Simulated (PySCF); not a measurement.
NICS in rings of unrelated molecules.

NICS is the negative of the GIAO shielding at a point without a nucleus: at the ring centre (0) and 1 Å above and below it (1); zz is the component along the ring normal. Level: GIAO PBE0/pcSseg-1 (PySCF, non-relativistic, gas phase) on the GFN2-xTB geometries, one conformer each. Atom numbers follow the mapped SMILES.

Task: Order these rings by mean NICS(1)zz, lowest (most negative) first (ppm).
A. ring N4–C5–C6–C7–C9 in `[NH2:1][SiH2:2][SiH2:3][N:4]1[CH2:5][CH2:6][C@@H:7]([F:8])[CH2:9]1`
B. ring C6–C7–C8–C9–S10 in `[O:1]=[C:2]([OH:3])[CH2:4][CH2:5][c:6]1[cH:7][cH:8][cH:9][s:10]1`
C. ring C2–C3–C4–S5–C6–C8 in `[O:1]=[c:2]1[cH:3][cH:4][s:5][c:6]([Cl:7])[c:8]1[F:9]`
D. ring C7–C8–C9 in `[F:1][C:2]([F:3])([F:4])[P:5]([SiH3:6])[CH:7]1[CH2:8][CH2:9]1`
E. ring C6–C7–C8–C9–S10 in `[CH3:1][C:2](=[O:3])[O:4][CH2:5][c:6]1[cH:7][cH:8][cH:9][s:10]1`
F. ring C2–C3–C4–N5–C6–C7 in `[CH3:1][c:2]1[cH:3][cH:4][n:5][cH:6][cH:7]1`

Result: F (-28.3), E (-26.9), B (-25.7), D (-22.7), C (-6.4), A (-5.0).

| SMILES | ring | NICS(0) | NICS(1) | NICS(1)zz | HOMA | rms pucker (Å) | ring atoms with four or more neighbours |
| --- | --- | --- | --- | --- | --- | --- | --- |
| Cc1ccncc1 | 6-membered ring with N; formal bonds all aromatic | -7.4 | -11.2 | -28.3 | 0.99 | 0.00 | 0 |
| CC(=O)OCc1cccs1 | 5-membered ring with S; formal bonds all aromatic | -12.4 | -11.3 | -26.9 | 0.80 | 0.00 | 0 |
| O=C(O)CCc1cccs1 | 5-membered ring with S; formal bonds all aromatic | -12.2 | -11.0 | -25.7 | 0.76 | 0.00 | 0 |
| FC(F)(F)P([SiH3])C1CC1 | 3-membered carbocycle; formal bonds all single | -44.5 | -8.5 | -22.7 | – | 0.00 | 3 |
| O=c1ccsc(Cl)c1F | 6-membered ring with S; bonds drawn aromatic by RDKit's count | -3.4 | -4.7 | -6.4 | 0.20 | 0.00 | 0 |
| N[SiH2][SiH2]N1CC[C@@H](F)C1 | 5-membered ring with N; formal bonds all single | -5.2 | -3.9 | -5.0 | – | 0.18 | 4 |

NICS(0) gives another order. The isotropic NICS(1) gives another order. Over the 4 rings with a HOMA value its correlation coefficient with NICS(1)zz is -0.98. HOMA uses Krygowski's 1993 parameters; it is left out where a ring has a four-coordinate atom, a triple bond, no multiple bond or a kind of bond without parameters. NICS(1) and NICS(1)zz are means over the two faces.

Cost: 6 timed runs behind this (PBE0/pcSseg-1 NMR shielding; inputs of 11 to 22 atoms) needed 23 to 73 s of wall time each (median 39 s), on one thread of Arm Neoverse V1 or Intel Xeon at 2.7 GHz (where recorded). Some hosts were shared with other jobs.
